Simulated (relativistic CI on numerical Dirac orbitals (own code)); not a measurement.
Method of calculation: Dirac-Coulomb-Breit CI, separate exchange-only KLI orbitals for each configuration, model QED (radiative potential, 1s self-energy scaled to tabulated hydrogen-like ionisation energies), unscaled Slater integrals (own radial code, finite nucleus).

The strongest absorption lines from the ground level of an ion, among the configurations computed and to levels below about 37400 eV (vacuum wavelength in Å, gf): 0.3954 (1), 0.3955 (1), 0.4295 (0.55), 0.5643 (1.3), 0.5662 (2), 0.5662 (2.7), 0.6903 (0.55), 1.1426 (0.6).

(1) Which ion is it?
A. Ds101+
B. No93+
C. Og109+
D. Ds99+

## Answers

(1) A. Ds101+ has 9 electrons and the ground level 2s2.2p5 2P°_3/2; the strongest line goes to 2s2.2p4.3d 2D_5/2. The pattern of lines fixes the number of electrons, and along that sequence the line energies rise steadily with the charge (about as its square where n changes within one kind of shell, about linearly where n is kept but much faster in heavy ions where fine structure, which grows about as Z⁴, sets the gap, and irregularly where shells cross), which fixes Z. Configurations outside the model, such as inner-shell arrays, can give stronger lines. At this charge energies of transitions that change n are usually good to better than 1 %, and those within a shell (Δn = 0) to a few per cent.

LS names give the leading component of a level, which can be under half, so a name can repeat, a term be missing and a line seem to break the LS rules.

The run behind this took 0.61 s (wall time) on one thread (processor not recorded).
